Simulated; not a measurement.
All-electron atom: V+ in [Ne] 3s1 3p6 3d4 4f1 (not the ground configuration). Calculated with a radial shooting solver on a logarithmic mesh with Libxc functionals: Dirac Kohn-Sham, exchange-only B88, spin-unpolarised, spherical densities, point nucleus; open shells are shared between the two j in proportion to 2j + 1.

Unscreened Slater integrals over Kohn-Sham orbitals (cm^-1). Large and small components are both included.

integral          value
F0(4f7/2,4f7/2)   21712
F2(4f7/2,4f7/2)   12360
F4(4f7/2,4f7/2)  8334.1
F6(4f7/2,4f7/2)  6196.5
F0(4f7/2,4f5/2)   21712
F2(4f7/2,4f5/2)   12360
F4(4f7/2,4f5/2)  8334.1
G2(4f7/2,4f5/2)   12360
G4(4f7/2,4f5/2)  8334.0
G6(4f7/2,4f5/2)  6196.5
F0(4f7/2,3d5/2)   26851
F2(4f7/2,3d5/2)  1287.2
F4(4f7/2,3d5/2)  244.02
G1(4f7/2,3d5/2)  185.88
G3(4f7/2,3d5/2)  104.36
G5(4f7/2,3d5/2)  70.956
F0(4f7/2,3d3/2)   26851
F2(4f7/2,3d3/2)  1280.3
G3(4f7/2,3d3/2)  103.17
G5(4f7/2,3d3/2)  70.144
F0(4f5/2,4f5/2)   21712
F2(4f5/2,4f5/2)   12360
F4(4f5/2,4f5/2)  8334.1
F0(4f5/2,3d5/2)   26852
F2(4f5/2,3d5/2)  1287.3
F4(4f5/2,3d5/2)  244.05
G1(4f5/2,3d5/2)  185.88
G3(4f5/2,3d5/2)  104.37
G5(4f5/2,3d5/2)  70.957
F0(4f5/2,3d3/2)   26852
F2(4f5/2,3d3/2)  1280.3
G1(4f5/2,3d3/2)  183.80
G3(4f5/2,3d3/2)  103.19
F0(3d5/2,3d5/2)  157130
F2(3d5/2,3d5/2)   72102
F4(3d5/2,3d5/2)   44739
F0(3d5/2,3d3/2)  157350
F2(3d5/2,3d3/2)   72202
G2(3d5/2,3d3/2)   72166
G4(3d5/2,3d3/2)   44780
F0(3d3/2,3d3/2)  157580
F2(3d3/2,3d3/2)   72303

The run behind this took 0.22 s of wall time on one thread (processor not recorded).
